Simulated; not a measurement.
La21+, 36 electrons, occupied as [Kr].

Method: scalar-relativistic Kohn-Sham, LDA (Slater exchange, Perdew-Wang correlation), spin-polarised, spherical densities, point nucleus; computed with a radial shooting solver on a logarithmic mesh with Libxc functionals.

Energy parts (Ry):
part                       energy
total                 -16603.2795
kinetic                17581.8947
electron-nucleus      -38648.4324
Hartree                 4814.7769
exchange-correlation    -351.5186

Orbitals (lengths in bohr, moments of r in powers of bohr; <r^-3> diverges for s and p1/2):
orbital  occ.  eigenvalue (Ry)      <r^4>  <r^-3>  <1/r>
1s          2        -2888.257  1.923e-06       -  61.96
2s          2        -495.8613  0.0003179       -  14.28
2p          6        -449.1568  0.0002316    7489  13.55
3s          2        -137.5860    0.01264       -  5.211
3p          6        -122.6655    0.01305    1517  4.948
3d         10        -101.4633    0.01057   210.0  4.704
4s          2        -55.81481     0.2373       -  2.356
4p          6        -50.50831     0.2769   408.4  2.226
4d          0        -42.86632     0.3289   52.72  2.057
5s          0        -29.83986      2.289       -  1.311

The highest occupied level is 4p at -687.20 eV. Summed over all electrons, <r^2> = 5.069 bohr^2, which gives a Langevin (diamagnetic) susceptibility term of -4.01 x 10^-6 cm^3/mol.

Run time: the calculation behind this took 0.2 s of wall time on one thread (processor not recorded).
